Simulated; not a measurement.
Basis sets compared for GaMe2(tBu) (C₆H₁₅Ga). The state is a singlet with charge 0. Geometry PBE-D4/def2-SVP. The program on 4 threads of Arm Neoverse V2 on a shared host; times are rough, and most runs start from earlier orbitals.

```xyz
22

C    -1.419    0.463    2.290
C    -1.363   -2.332    0.216
C     0.617    0.397   -0.515
C    -0.195    0.970   -1.691
C     1.630   -0.631   -1.040
C     1.341    1.533    0.220
Ga   -0.731   -0.507    0.695
H    -0.598    0.609    3.024
H    -2.248   -0.067    2.797
H    -1.769    1.478    2.004
H    -1.438   -2.461   -0.883
H    -2.341   -2.579    0.675
H    -0.624   -3.079    0.578
H     0.477    1.481   -2.422
H    -0.738    0.181   -2.255
H    -0.941    1.726   -1.364
H     1.136   -1.473   -1.569
H     2.247   -1.066   -0.225
H     2.337   -0.159   -1.764
H     1.943    1.161    1.076
H     0.634    2.291    0.619
H     2.043    2.067   -0.464
```

Another isomer (singlet) lies 0.11 eV lower at PBE0-D4/def2-TZVP; other spin states weren't run for this one.

Binding counts from free atoms (C triplet, Ga doublet, H doublet) in the same basis, without a counterpoise term.

| level | functions | energy (Eh) | HOMO (eV) | LUMO (eV) | binding per atom (eV) | wall time |
| --- | --- | --- | --- | --- | --- | --- |
| PBE-D4/def2-SVP | 191 | -2161.4788 | -5.31 | -1.34 | 3.99 | 2.6 s |
| PBE0-D4/def2-SVP | 191 | -2161.5737 | -6.47 | -0.54 | 3.96 | 4.3 s |

Question: Estimate the rows for PBE-D4/def2-TZVP (with forces), PBE0-D4/def2-TZVP.

Answer: 
| level | functions | energy (Eh) | HOMO (eV) | LUMO (eV) | binding per atom (eV) | wall time |
| --- | --- | --- | --- | --- | --- | --- |
| PBE-D4/def2-TZVP (with forces) | 324 | -2161.9864 | -5.40 | -1.43 | 3.96 | 6 s |
| PBE0-D4/def2-TZVP | 324 | -2162.0716 | -6.51 | -0.60 | 3.92 | 12 s |
